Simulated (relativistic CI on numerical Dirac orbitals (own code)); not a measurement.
## Radial parameters of Ac⁴⁴⁺

These numbers are calculated, not measured: Dirac-Coulomb-Breit CI, orbitals from a KLI potential per configuration, model QED, unscaled Slater integrals (own radial code, finite nucleus).

Slater integrals F^k, G^k are unscaled and averaged over j, outside the closed core [Ar] 3d10; ζ comes from projecting the Hamiltonian with its Breit term on Σ l·s of the shell.

- 4s²4p⁶4d⁹: ζ(4d) = 147290 cm⁻¹; <r>(4d) = 0.3329, <r^2>(4d) = 0.1268 (bohr units).
- 4s²4p⁶4d⁸4f: F^2(4d,4d) = 300160, F^4(4d,4d) = 204280, ζ(4d) = 147150, F^2(4d,4f) = 302840, F^4(4d,4f) = 196600, G^1(4d,4f) = 303010, G^3(4d,4f) = 211400, G^5(4d,4f) = 156070, ζ(4f) = 29619 cm⁻¹; <r>(4d) = 0.3331, <r^2>(4d) = 0.127, <r>(4f) = 0.309, <r^2>(4f) = 0.1082 (bohr units).
- 4s²4p⁵4d¹⁰: ζ(4p) = 1.2377e+06 cm⁻¹; <r>(4p) = 0.3307, <r^2>(4p) = 0.1242 (bohr units).

(1) Give the Racah parameters of the d shell in 4s²4p⁶4d⁸4f.

Averages of the first 10 configurations, taken without configuration mixing, which lowers the lowest level and can move excited configurations by several eV; other configurations of the list can lie among them:

```
Configuration  Parity  States  Average energy above the lowest level (eV)
    4s²4p⁶4d⁹    even      10                                        20.2
  4s²4p⁶4d⁸4f     odd     630                                       320.8
   4s²4p⁵4d¹⁰     odd       6                                       372.1
  4s²4p⁵4d⁹4f    even     840                                       669.7
    4s4p⁶4d¹⁰    even       2                                       681.0
   4s4p⁶4d⁹4f     odd     280                                       978.8
  4s²4p⁶4d⁸5s    even      90                                       740.1
4s²4p⁶4d⁷4f5s     odd    3360                                      1040.2
  4s²4p⁶4d⁸5p     odd     270                                       870.9
  4s²4p⁶4d⁸5d    even     450                                      1020.7
```

Answers

(1) B = F²/49 − 5F⁴/441 = 3809 cm⁻¹ and C = 35F⁴/441 = 16213 cm⁻¹.

The run behind this took 0.67 s on one thread of Arm Neoverse V2. The host was shared with other jobs, which can slow a run.
